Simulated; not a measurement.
Saddle search on C6H17NZn, singlet by partitioned rational-function steps on PBE0-D4/def2-TZVP gradients, from this start:

Zn1  (-0.296, -0.270, 0.612)
C2  (0.169, 1.514, -0.752)
C3  (-0.622, 1.583, -2.057)
C4  (-1.733, -0.458, 1.939)
C5  (-2.223, 0.862, 2.530)
H6  (0.875, 0.265, -0.742)
N7  (1.275, -0.959, -0.459)
C8  (2.560, -1.033, 0.189)
C9  (1.057, -1.993, -1.441)
H10  (1.105, 2.097, -0.830)
H11  (-0.390, 2.041, 0.048)
H12  (-0.088, 1.074, -2.879)
H13  (-1.605, 1.089, -1.969)
H14  (-0.820, 2.615, -2.399)
H15  (-2.569, -0.993, 1.454)
H16  (-1.382, -1.132, 2.740)
H17  (-3.042, 0.720, 3.257)
H18  (-2.603, 1.547, 1.753)
H19  (-1.421, 1.402, 3.060)
H20  (2.718, -0.140, 0.819)
H21  (2.667, -1.922, 0.842)
H22  (3.390, -1.068, -0.545)
H23  (0.111, -1.814, -1.980)
H24  (1.868, -2.019, -2.196)
H25  (0.997, -3.005, -0.994)
(Å)

```json
{"step": "1", "energy less the last (meV)": "28.5", "largest force (eV/Å)": "0.297", "curvature followed (eV/Å²)": "-10.07"}
{"step": "2", "energy less the last (meV)": "7.1", "largest force (eV/Å)": "0.063", "curvature followed (eV/Å²)": "-10.08"}
{"step": "3", "energy less the last (meV)": "6.0", "largest force (eV/Å)": "0.038", "curvature followed (eV/Å²)": "-10.09"}
{"step": "4", "energy less the last (meV)": "5.1", "largest force (eV/Å)": "0.032", "curvature followed (eV/Å²)": "-10.09"}
{"step": "5", "energy less the last (meV)": "4.6", "largest force (eV/Å)": "0.031", "curvature followed (eV/Å²)": "-10.10"}
{"step": "6", "energy less the last (meV)": "4.3", "largest force (eV/Å)": "0.028", "curvature followed (eV/Å²)": "-10.10"}
{"step": "7", "energy less the last (meV)": "4.0", "largest force (eV/Å)": "0.040", "curvature followed (eV/Å²)": "-10.10"}
{"step": "8", "energy less the last (meV)": "3.6", "largest force (eV/Å)": "0.036", "curvature followed (eV/Å²)": "-10.11"}
{"step": "9", "energy less the last (meV)": "3.3", "largest force (eV/Å)": "0.034", "curvature followed (eV/Å²)": "-10.11"}
{"step": "10", "energy less the last (meV)": "3.0", "largest force (eV/Å)": "0.041", "curvature followed (eV/Å²)": "-10.11"}
{"step": "11", "energy less the last (meV)": "2.7", "largest force (eV/Å)": "0.043", "curvature followed (eV/Å²)": "-10.11"}
{"step": "12", "energy less the last (meV)": "2.4", "largest force (eV/Å)": "0.044", "curvature followed (eV/Å²)": "-10.11"}
{"step": "13", "energy less the last (meV)": "2.1", "largest force (eV/Å)": "0.032", "curvature followed (eV/Å²)": "-10.11"}
{"step": "14", "energy less the last (meV)": "1.9", "largest force (eV/Å)": "0.033", "curvature followed (eV/Å²)": "-10.11"}
{"step": "15", "energy less the last (meV)": "1.7", "largest force (eV/Å)": "0.060", "curvature followed (eV/Å²)": "-10.11"}
{"step": "16", "energy less the last (meV)": "1.6", "largest force (eV/Å)": "0.083", "curvature followed (eV/Å²)": "-10.12"}
{"step": "17", "energy less the last (meV)": "1.6", "largest force (eV/Å)": "0.093", "curvature followed (eV/Å²)": "-10.12"}
{"step": "18", "energy less the last (meV)": "1.5", "largest force (eV/Å)": "0.077", "curvature followed (eV/Å²)": "-10.13"}
{"step": "19", "energy less the last (meV)": "1.1", "largest force (eV/Å)": "0.075", "curvature followed (eV/Å²)": "-10.13"}
{"step": "20", "energy less the last (meV)": "1.0", "largest force (eV/Å)": "0.062", "curvature followed (eV/Å²)": "-10.13"}
{"step": "21", "energy less the last (meV)": "0.8", "largest force (eV/Å)": "0.064", "curvature followed (eV/Å²)": "-10.13"}
{"step": "22", "energy less the last (meV)": "0.6", "largest force (eV/Å)": "0.060", "curvature followed (eV/Å²)": "-10.14"}
{"step": "23", "energy less the last (meV)": "0.5", "largest force (eV/Å)": "0.051", "curvature followed (eV/Å²)": "-10.14"}
{"step": "24", "energy less the last (meV)": "0.4", "largest force (eV/Å)": "0.044", "curvature followed (eV/Å²)": "-10.14"}
{"step": "25", "energy less the last (meV)": "0.3", "largest force (eV/Å)": "0.038", "curvature followed (eV/Å²)": "-10.15"}
{"step": "26", "energy less the last (meV)": "0.2", "largest force (eV/Å)": "0.042", "curvature followed (eV/Å²)": "-10.15"}
{"step": "27", "energy less the last (meV)": "0.2", "largest force (eV/Å)": "0.053", "curvature followed (eV/Å²)": "-10.15"}
{"step": "28", "energy less the last (meV)": "0.1", "largest force (eV/Å)": "0.040", "curvature followed (eV/Å²)": "-10.16"}
{"step": "29", "energy less the last (meV)": "0.0", "largest force (eV/Å)": "0.020", "curvature followed (eV/Å²)": "-10.16"}
{"step": "30", "energy less the last (meV)": "0.0", "largest force (eV/Å)": "0.018", "curvature followed (eV/Å²)": "-10.16"}
{"step": "31", "energy less the last (meV)": "0.0", "largest force (eV/Å)": "0.016", "curvature followed (eV/Å²)": "-10.16"}
```

The search ended at:

```tsv
atom	x (Å)	y (Å)	z (Å)
Zn1	-0.2017	-0.3090	0.6616
C2	0.2917	1.5180	-0.6432
C3	-0.7400	1.6292	-1.7628
C4	-1.6658	-0.4242	1.9627
C5	-2.3730	0.9027	2.2250
H6	0.9476	0.2320	-0.7088
N7	1.3109	-1.0057	-0.4749
C8	2.6193	-1.1049	0.1247
C9	1.0694	-2.0181	-1.4746
H10	1.2242	2.0203	-0.9296
H11	-0.0472	2.0863	0.2366
H12	-0.4173	1.0825	-2.6540
H13	-1.7080	1.2065	-1.4700
H14	-0.9318	2.6621	-2.0738
H15	-2.3797	-1.1696	1.5967
H16	-1.2651	-0.8345	2.8958
H17	-3.1921	0.7962	2.9454
H18	-2.8025	1.3243	1.3120
H19	-1.6899	1.6554	2.6281
H20	2.8015	-0.2375	0.7689
H21	2.7380	-2.0072	0.7408
H22	3.4101	-1.1225	-0.6389
H23	0.1131	-1.8365	-1.9741
H24	1.8539	-2.0147	-2.2449
H25	1.0344	-3.0309	-1.0483
```

Cost: the run behind this (25 atoms in its input) needed 76 s (wall time) on one NVIDIA H100 GPU, with 11 threads of AMD EPYC 7R13. The command was `dft run in.yaml --threads 11 --pin off --events-out ev --progress --plain --max-ram 174080MiB --backend cuda --devices 0, --max-vram 75GiB`. The host was shared, and the program was a development build.
